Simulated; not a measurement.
Consider the redistribution: `[SiH3][Se]BCl` + `CCB(F)F` → `FB(F)C[SiH3]` + `C[Se]BCl`.

Program: an electronic-structure code. Geometries: PBE0-D4/def2-TZVP. ΔE: electronic, gas phase. CCSD(T)/CBS adds triple-zeta CCSD(T) − MP2 to the extrapolated MP2 energy (def2 sets, frozen cores). Functionals use def2-TZVPP. B3LYP here is the variant with VWN-RPA as its local correlation; programs differ in this. For Se outer-core shells are correlated without core-valence functions, which leaves a few kJ/mol of doubt a bond. Scalar relativity is left out up to krypton. Each species was taken in one conformer, which may not be the lowest.

Problem. Is it downhill or uphill in electronic energy at CCSD(T)/CBS, and by how much? (Estimate.)

Solution. The program gave: Uphill: ΔE = +44.6 kJ/mol.

Problem. What do these levels give: PBE-D4, B3LYP-D4, ωB97X-V, PBE, PBE0, HF/def2-QZVPP? (An estimate is asked.)

Solution. Computed: PBE-D4 40.9, B3LYP-D4 41.7, ωB97X-V 43.7, PBE 40.6, PBE0 44.5, HF/def2-QZVPP 50.4 kJ/mol.

Largest T1 diagnostic among the species: 0.012.

In def2-TZVPP, CCSD(T) changes the Hartree–Fock value by −10.5 kJ/mol (the triples alone add −1.7 kJ/mol) and MP2 changes it by −9.4 kJ/mol. From PBE to PBE0 (25 % exact exchange), in def2-TZVPP and without D4, ΔE moves by +3.9 kJ/mol.

Wall-clock times of runs on species here (8 to 10 atoms): PBE-D4/def2-TZVPP single point (4 runs), 1.9 to 2.3 s each; CCSD(T)/def2-TZVPP single point (4 runs), 75 s to 2 min each. They ran on 4 threads of Arm Neoverse V1 or Arm Neoverse V2. The hosts were shared, so the times are rough. The program was a development build.
